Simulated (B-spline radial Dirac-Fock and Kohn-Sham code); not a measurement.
## The K-LL Auger spectrum of Hs⁶²⁺

System: the Hs⁶²⁺ ion, 1s2 2s2 2p6 3s2 3p6 3d10 4s2 4p6 4d10 (predicted ground configuration).

Calculated with a radial atomic solver, using Dirac-Fock energy differences between relaxed states, corrected for Breit and QED terms. The two-hole levels come from diagonalising the Coulomb interaction among the jj configurations; intensities are independent-particle Coulomb rates. Kinetic energies are from the vacuum level. No correlation. The rates lack the Breit term, which in heavy atoms raises K-L1L1 and K-L1L2. Labels follow the leading weight; the literature often keeps the label of the LS limit.

```csv
kinetic energy (eV),J,leading jj holes (weight),leading LS term (weight)
99469.8,0,L1L1 (1.00),¹S0 (1.00)
100520.6,1,L1L2 (1.00),³P1 (0.66)
100587.1,0,L1L2 (1.00),³P0 (1.00)
101420.5,0,L2L2 (1.00),³P0 (0.66)
109254.7,1,L1L3 (1.00),¹P1 (0.66)
109392.6,2,L1L3 (1.00),³P2 (1.00)
110302.0,2,L2L3 (1.00),¹D2 (0.67)
110338.7,1,L2L3 (1.00),³P1 (1.00)
119020.8,0,L3L3 (1.00),¹S0 (0.66)
119100.5,2,L3L3 (1.00),³P2 (0.67)
```

The intensity is shared as follows: 100520.6 eV 31.8 %, 110302.0 eV 22.3 %, 99469.8 eV 20.2 %, 109254.7 eV 8.0 %, 100587.1 eV 7.0 %, 119100.5 eV 5.0 %, 109392.6 eV 3.1 %, 101420.5 eV 2.0 %, 119020.8 eV 0.3 %, 110338.7 eV 0.3 %.

The strongest line, by its leading LS label ³P1, lies at 100520.6 eV. The mean weight of the leading component is 1.00 in jj and 0.80 in LS coupling, so jj labels describe these levels better.
